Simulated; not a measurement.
Input file:

```yaml
crystal:
  periodic: [false, false, false]
  atoms:
    - { symbol: O, position_ang: [0.1016, -2.174, 0.6326] }
    - { symbol: C, position_ang: [0.7187, -0.8769, 0.8175] }
    - { symbol: Si, position_ang: [0.429, 0.4714, -0.4836] }
    - { symbol: F, position_ang: [0.7556, -0.2117, -1.911] }
    - { symbol: C, position_ang: [-1.242, 1.1557, -0.4143] }
    - { symbol: F, position_ang: [-1.4156, 1.8447, 0.7801] }
    - { symbol: H, position_ang: [0.4215, -2.5116, -0.2041] }
    - { symbol: H, position_ang: [0.4436, -0.4782, 1.7886] }
    - { symbol: H, position_ang: [1.7967, -1.0762, 0.9366] }
    - { symbol: H, position_ang: [1.4946, 1.535, -0.2931] }
    - { symbol: H, position_ang: [-2.018, 0.3826, -0.4276] }
    - { symbol: H, position_ang: [-1.4088, 1.8841, -1.1879] }
basis:
  gaussian: { orbitals: STO-3G }
hamiltonian:
  xc: pbe0
  dispersion: d4
relax:
  f_tol: 0.02
  max_steps: 40
scf:
  lower_state_search: "off"
```

Command:

```bash
$ dft run input.yaml --threads 1 --pin off --max-ram 2048MiB --backend cpu --events-out ev --progress --plain --runs-dir out
```

Hardware: 1 thread of Arm Neoverse V2, on a shared host.

Roughly how long does this run take, and how much memory?

33 s, with a peak of 0.14 GiB, for 15 ionic steps.
